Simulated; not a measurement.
The numbers below are computed, except where a source is named.
Correlation energies from several functionals, in hartree. Species: Bi [Hg] 6p3; Rg [Rn] 5f14 6d10 7s1; Cu [Ar] 3d10 4s1; Cn [Rn] 5f14 6d10 7s2. Level of theory: non-relativistic Kohn-Sham, exchange-only B88, spin-polarised, spherical densities, point nucleus (a radial shooting solver on a logarithmic mesh with Libxc functionals). Every spin shell is full or empty, so the densities are truly spherical. Functionals are evaluated on that one density, not self-consistently.

functional,Bi,Rg,Cu,Cn
PW92,-8.6250,-12.083,-2.5412,-12.202
Chachiyo,-8.5306,-11.964,-2.5012,-12.082
PBE,-5.0884,-7.3456,-1.3387,-7.4172
LYP,-4.4747,-6.1959,-1.3676,-6.2560
P86,-5.7191,-8.2080,-1.5224,-8.2915
PW91,-5.4574,-7.8450,-1.4538,-7.9217
AM05,-8.1337,-11.465,-2.3380,-11.578
OP (B88),-4.3834,-6.1154,-1.3164,-6.1723
revTPSS,-5.1275,-7.3894,-1.3642,-7.4645
B95,-6.3061,-9.1854,-1.5965,-9.2830
Tao-Mo,-4.9732,-7.2174,-1.2751,-7.2887

Timing: 4 timed runs behind this took 0.23 to 0.41 s of wall time each, on one thread (processor not recorded).
